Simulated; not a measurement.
Ga (SMILES [Ga+]), charge +1, singlet.

The input:
Input:
```yaml
crystal:
  periodic: [false, false, false]
  atoms:
    - {symbol: Ga, position_ang: [0.00000000, 0.00000000, 0.00000000]}
basis:
  gaussian:
    orbitals: cc-pVTZ
hamiltonian:
  xc: {name: B97M-V}
total_charge: 1
```

Task: What does this run give for the number of basis functions, total energy?

Result: 
```
Item                                Result
-------------------------  ---------------
number of basis functions               43
total energy               -1924.251183 Ha
```
